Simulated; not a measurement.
Consider the isomerisation: `C[SiH](N)[GeH3]` → `[CH3][GeH2][SiH2]N`.

Computed with an electronic-structure code on PBE0-D4/def2-TZVP structures; ΔE is electronic, products minus reactants. CCSD(T)/CBS adds triple-zeta CCSD(T) − MP2 to the extrapolated MP2 energy (def2 sets, frozen cores). DFT in def2-TZVPP. B3LYP here is the variant with VWN-RPA as its local correlation; programs differ in this. HSE06 is defined as in plane-wave codes. For Ge outer-core shells are correlated without core-valence functions, which leaves a few kJ/mol of doubt a bond. Scalar relativity is left out up to krypton. One conformer a species, not always the lowest.

`C[SiH](N)[GeH3]`:

Cartesian coordinates in Å:
```
C 0.540 0.259 -1.716
Si 0.249 -0.585 -0.076
N 1.687 -0.485 0.877
Ge -1.686 0.379 0.954
H 1.387 -0.196 -2.235
H -0.344 0.181 -2.353
H 0.755 1.322 -1.576
H -0.021 -2.038 -0.261
H 1.794 -1.112 1.660
H 2.065 0.422 1.105
H -1.998 -0.280 2.313
H -1.476 1.884 1.225
H -2.952 0.251 0.082
```

`[CH3][GeH2][SiH2]N`:

```xyz
13

C     0.985    0.996    1.518
Ge   -0.741    0.208    1.007
Si   -0.517   -1.174   -0.932
N     0.115   -0.385   -2.334
H     1.392    1.578    0.690
H     1.697    0.210    1.776
H     0.865    1.654    2.379
H    -1.738    1.356    0.727
H    -1.303   -0.591    2.204
H     0.416   -2.288   -0.609
H    -1.851   -1.735   -1.280
H    -0.420    0.346   -2.774
H     1.100   -0.175   -2.373
```

| level | ΔE (kcal/mol) | difference from CCSD(T)/CBS |
| --- | --- | --- |
| LDA (SPW92) | 6.5 | 1.7 |
| PBE-D4 | 5.5 | 0.7 |
| BLYP-D4 | 5.2 | 0.4 |
| r2SCAN-D4 | 5.8 | 1.0 |
| B97M-V | 6.6 | 1.8 |
| PBE0-D4 | 5.5 | 0.7 |
| B3LYP-D4 | 5.3 | 0.5 |
| r2SCANh-D4 | 5.8 | 1.0 |
| r2SCAN0-D4 | 5.7 | 0.9 |
| HSE06-D4 | 5.4 | 0.6 |
| BHLYP-D4 | 5.2 | 0.4 |
| CAM-B3LYP-D4 | 5.4 | 0.6 |
| ωB97X-V | 5.1 | 0.3 |
| B2PLYP | 4.7 | -0.1 |
| PBE-QIDH | 5.0 | 0.2 |
| PBE | 5.2 | 0.4 |
| revPBE | 4.8 | 0.0 |
| BLYP | 4.6 | -0.2 |
| r2SCAN | 5.8 | 1.0 |
| PBE0 | 5.3 | 0.5 |
| B3LYP | 4.8 | 0.0 |
| r2SCANh | 5.7 | 0.9 |
| r2SCAN0 | 5.7 | 0.9 |
| HSE06 | 5.2 | 0.4 |
| BHLYP | 4.9 | 0.1 |
| CAM-B3LYP | 5.2 | 0.4 |
| LC-ωPBE | 5.4 | 0.6 |
| RPA@PBE/def2-TZVPP | 3.8 | -1.0 |
| HF/def2-SVP | 4.4 | -0.4 |
| MP2/def2-SVP | 4.7 | -0.1 |
| CCSD(T)/def2-SVP | 4.7 | -0.1 |
| MP2/def2-TZVPP | 4.2 | -0.6 |
| SCS-MP2/def2-TZVPP | 3.9 | -0.9 |
| CCSD/def2-TZVPP | 4.3 | -0.5 |
| CCSD(T)/def2-TZVPP | 4.4 | -0.4 |
| HF/def2-QZVPP | 4.5 | -0.3 |
| MP2/def2-QZVPP | 4.5 | -0.3 |
| SCS-MP2/def2-QZVPP | 4.2 | -0.6 |
| HF/CBS(def2) | 4.5 | -0.3 |
| MP2/CBS(def2) | 4.6 | -0.2 |
| CCSD(T)/CBS | 4.8 | 0 |

What do rigid-rotor, harmonic-oscillator terms from PBE0-D4/def2-TZVP frequencies (298.15 K, 1 bar) make of the CCSD(T)/CBS value? (An estimate is asked.)

The program gave: ΔZPE = +0.3 kcal/mol, ΔH = +5.1 kcal/mol, ΔS = 5 J/(mol·K), ΔG = +4.7 kcal/mol. Modes under 50 cm⁻¹ make the entropy rough.

Largest T1 diagnostic among the species: 0.011.

Leaving LDA and LC-ωPBE aside and taking each functional with its dispersion term where it has one, the values spread over 2.0 kcal/mol, from B2PLYP to B97M-V. LDA lies +1.3 kcal/mol from PBE without D4.

CCSD(T)/CBS has its own doubt, a few kJ/mol and more with outer-core shells, so smaller differences from it don't rank the levels.

Wall times of runs on species here (13 atoms): BLYP-D4/def2-TZVPP single point (2 runs), 2.2 to 2.3 s each; PBE0-D4/def2-TZVPP single point (2 runs), 3.4 to 3.8 s each; r2SCAN-D4/def2-TZVPP single point (2 runs), 4.4 to 4.7 s each; CCSD(T)/def2-SVP single point (2 runs), 8 s each; MP2/def2-QZVPP single point (2 runs), 26 to 29 s each; CCSD(T)/def2-TZVPP single point (2 runs), 3 to 3.7 min each. They ran on 4 threads of AMD EPYC 7B13 or Intel Xeon Platinum 8259CL. The hosts were shared with other jobs. The program was a development build.
